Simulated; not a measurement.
nido-2-CB5H9 (Me for H, site c on C) (C₂H₁₁B₅), 18 atoms. Hardware: 4 threads of Arm Neoverse V1 on a shared host.

Correlated methods freeze 7 core orbitals.

(1) How many basis functions does each of these runs have, and roughly what does it cost? HF/STO-3G, charge 0 singlet, energy; CCSD(T)/def2-SVP, charge 0 singlet, energy, from earlier orbitals; ωB97X-V/def2-TZVP, charge 0 singlet, energy, from earlier orbitals; LC-ωPBE/def2-TZVP, charge 0 singlet, energy, from earlier orbitals; PBE-D4/def2-TZVP, charge 0 singlet, energy and forces, from earlier orbitals; MP2/def2-TZVP, charge 0 singlet, energy, from earlier orbitals; PBE-D4/def2-SVP, charge 0 singlet, relaxation, 5 steps; B3LYP-D4/def2-TZVP, charge 0 singlet, energy, from earlier orbitals; PBE-D4/def2-SVP, charge 0 singlet, energy, from earlier orbitals; r2SCAN-D4/def2-TZVP, charge 0 singlet, energy, from earlier orbitals; PBE0-D4/def2-TZVP, charge 0 singlet, energy, from earlier orbitals; PBE0-D4/def2-SVP, charge 0 singlet, energy, from earlier orbitals.

Answers

(1) Other jobs shared the machine, so times can vary by a factor of up to 3. A dash marks memory too small to be measured apart from the calling script's.

```tsv
run	functions	fitting or Cholesky vectors	wall time	peak host memory (GiB)
HF/STO-3G, charge 0 singlet, energy	46	637	0.2 s	–
PBE-D4/def2-SVP, charge 0 singlet, energy, from earlier orbitals	153	1724	1.7 s	–
PBE0-D4/def2-SVP, charge 0 singlet, energy, from earlier orbitals	153	1724	2.2 s	–
LC-ωPBE/def2-TZVP, charge 0 singlet, energy, from earlier orbitals	283	1689	4.3 s	0.72
PBE-D4/def2-TZVP, charge 0 singlet, energy and forces, from earlier orbitals	283	1689	4.4 s	–
B3LYP-D4/def2-TZVP, charge 0 singlet, energy, from earlier orbitals	283	1689	4.8 s	0.81
MP2/def2-TZVP, charge 0 singlet, energy, from earlier orbitals	283	1894	5.5 s	0.94
r2SCAN-D4/def2-TZVP, charge 0 singlet, energy, from earlier orbitals	283	1689	7 s	–
PBE0-D4/def2-TZVP, charge 0 singlet, energy, from earlier orbitals	283	1689	7 s	1
PBE-D4/def2-SVP, charge 0 singlet, relaxation, 5 steps	153	1724	7.5 s	–
ωB97X-V/def2-TZVP, charge 0 singlet, energy, from earlier orbitals	283	1689	13 s	1.1
CCSD(T)/def2-SVP, charge 0 singlet, energy, from earlier orbitals	153	1578	30 s	1.5
```
